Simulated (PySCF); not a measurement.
**Calculated NMR parameters of C[Si@@H]1[SiH2]NC[SiH2][Si@H]1P**

- Formula: C2H14NPSi4
- SMILES: C[Si@@H]1[SiH2]NC[SiH2][Si@H]1P
- InChI: InChI=1S/C2H14NPSi4/c1-7-6-3-2-5-8(7)4/h3,7-8H,2,4-6H2,1H3/t7-,8-/m1/s1
- Point group of the computed structure: C1
- Carbon signals: 2
- Proton signals: 11

Structure with atom numbers: `[CH3:1][Si@@H:2]1[SiH2:3][NH:4][CH2:5][SiH2:6][Si@H:7]1[PH2:8]`. Each H is labelled by its parent atom. Ha(Si3), Ha(C5), Ha(Si6) are cis to C1 on the ring; Hb(Si3), Hb(C5), Hb(Si6) are trans to C1 on the ring.

Theoretical values (PySCF): σ from GIAO-PBE0/pcSseg-1, GFN2-xTB structure. One conformer, non-relativistic Hamiltonian, fast rotation and ring inversion assumed for equivalent nuclei, gas phase.

δ = σ(ref) − σ, references computed at the same level: 1H and 13C and 29Si vs TMS; 31P against H3PO4; 15N against NH3.

| carbon | δC, type | δH (multiplicity) | HMBC from (2–3 bonds) | span of the C tensor (ppm) |
| --- | --- | --- | --- | --- |
| C1 | -4.8, CH3 | 0.41 (d) | Ha(Si3), Hb(Si3), H(Si7), H(Si2) | 11 |
| C5 | 31.5, CH2 | Hb(C5) 3.23 (m); Ha(C5) 2.18 (m) | Ha(Si3), Hb(Si3), Ha(Si6), H(Si7), Hb(Si6) | 55 |

Other nuclei:
| atoms | nucleus | environment | δ (ppm) | σ (ppm) |
| --- | --- | --- | --- | --- |
| Ha(Si3) | 1H | hydrogen on a silicon bonded to N, Si, in a 6-membered ring | 5.29 | 26.43 |
| Hb(Si3) | 1H | hydrogen on a silicon bonded to N, Si, in a 6-membered ring | 5.17 | 26.54 |
| Ha(Si6) | 1H | hydrogen on a silicon bonded to C, Si, in a 6-membered ring | 4.10 | 27.62 |
| H(Si7) | 1H | hydrogen on a silicon bonded to P, 2 Si, in a 6-membered ring | 3.97 | 27.75 |
| H(Si2) | 1H | hydrogen on a silicon bonded to C, 2 Si, in a 6-membered ring | 3.76 | 27.96 |
| Hb(Si6) | 1H | hydrogen on a silicon bonded to C, Si, in a 6-membered ring | 3.59 | 28.13 |
| H(P8) | 1H | hydrogen on a phosphorus bonded to Si | 1.14 | 30.58 |
| H(N4) | 1H | hydrogen on a nitrogen bonded to C, Si, in a 6-membered ring | -0.89 | 32.61 |
| P8 | 31P | phosphorus bonded to Si, 2 H | -281.4 | 599.7 |
| Si3 | 29Si | silicon bonded to N, Si, 2 H, in a 6-membered ring | -47.4 | 396.6 |
| Si6 | 29Si | silicon bonded to C, Si, 2 H, in a 6-membered ring | -74.0 | 423.2 |
| Si2 | 29Si | silicon bonded to C, 2 Si, H, in a 6-membered ring | -93.4 | 442.6 |
| Si7 | 29Si | silicon bonded to P, 2 Si, H, in a 6-membered ring | -103.2 | 452.3 |
| N4 | 15N | nitrogen bonded to C, Si, H, in a 6-membered ring | 0.2 | 267.6 |

1. δC 31.5: sp3 CH2 bonded to N and Si; deshielded by the electronegative neighbour.
2. δC -4.8: methyl carbon bonded to Si; an electropositive neighbour leaves it electron-rich and shielded.
3. δH 3.23, 2.18: hydrogen on an sp3 CH2 bonded to N and Si; its carbon carries N, an electronegative neighbour.
4. δH 0.41: hydrogen on a methyl carbon bonded to Si; an electropositive neighbour shields it, as in TMS itself.
5. δH -0.89: hydrogen on a nitrogen bonded to C, Si, in a 6-membered ring; exchangeable; this is the value without hydrogen bonding to other molecules.

The OH or NH signal is concentration- and solvent-dependent in practice; the value given is the gas-phase one. Splittings by 31P in the carbon and heteronuclear signals aren't shown, as no couplings were computed. Shifts are as computed. Against solution values, carbons near 30 ppm lie about +3 ppm off and those near 130 ppm about +5 ppm. Of 1309 compounds with measured shifts, 239 miss one by over three times the rms of a fit or turn the order of signals round; such compounds aren't used in these exercises. Experimental scales use liquid or dissolved standards, which lie at an offset from isolated NH3 (liquid NH3: subtract about 20 ppm) and H3PO4. Multiplicities follow the n + 1 count of equivalent neighbours, as no J values were calculated; m marks all less simple cases, F and P coupling included.

Time and hardware: the PBE0/pcSseg-1 NMR shielding run behind this (22 atoms in its input) took 84 s of wall time on one thread of Arm Neoverse V1, with a peak memory of 1.1 GiB. The host was shared with other jobs, which can slow a run.
